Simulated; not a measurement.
Reaction (formal exchange of groups at a Zr–O bond): `C#[C][Zr]([OH])([C]#C)[C]#C` + `C#C` → `C#[C][Zr]([C]#C)([C]#C)[C]#C` + H₂O

Computed with an electronic-structure code on PBE0-D4/def2-TZVP structures; ΔE is electronic, products minus reactants. CBS: MP2 limit from def2 TZ/QZ plus the TZ coupled-cluster correction, frozen cores. This one scheme is used for every species. Functionals use def2-TZVPP. B3LYP here is the variant with VWN-RPA as its local correlation; programs differ in this. def2 core potentials past Kr. For Zr outer-core shells are correlated without core-valence functions, which leaves a few kJ/mol of doubt a bond. Each species was taken in one conformer, which may not be the lowest.

Task: Is it downhill or uphill in electronic energy at CCSD(T)/CBS, and by how much? (Estimate.)

Result: Computed: Uphill: ΔE = +28.1 kcal/mol.

Task: What do these levels give: r2SCAN-D4, B2PLYP, B3LYP, CAM-B3LYP, HF/def2-SVP, CCSD(T)/def2-TZVPP? (Estimate.)

Result: The calculation gave: r2SCAN-D4 27.9, B2PLYP 28.7, B3LYP 29.2, CAM-B3LYP 32.1, HF/def2-SVP 33.7, CCSD(T)/def2-TZVPP 27.5 kcal/mol.

Task: What do rigid-rotor, harmonic-oscillator terms from PBE0-D4/def2-TZVP frequencies (298.15 K, 1 bar) make of the CCSD(T)/CBS value? (An estimate is asked.)

Result: the program gave: ΔZPE = +0.1 kcal/mol, ΔH = +28.7 kcal/mol, ΔS = 1 J/(mol·K), ΔG = +28.6 kcal/mol.

Largest T1 diagnostic among the species: 0.017.

At CCSD(T), def2-SVP lies +5.2 kcal/mol from the extrapolated value and def2-TZVPP −0.6 kcal/mol. From BLYP to BHLYP (50 % exact exchange), in def2-TZVPP and without D4, ΔE moves by +1.4 kcal/mol. In def2-TZVPP, CCSD(T) changes the Hartree–Fock value by −2.4 kcal/mol (the triples alone add −0.9 kcal/mol) and MP2 changes it by −3.0 kcal/mol.

Wall-clock times of runs on species here (3 to 13 atoms): PBE0-D4/def2-TZVPP single point (4 runs), 0.2 to 11 s each on 2 threads, plus one NVIDIA H100 GPU for 2 of the runs; PBE0-D4/def2-TZVP vibrational analysis (4 runs), 0.8 s to 3 min each on 2 threads, plus one NVIDIA H100 GPU for 2 of the runs. The processor was AMD EPYC 7R13 (where recorded). Some hosts and some GPUs were shared, and the program was a development build.
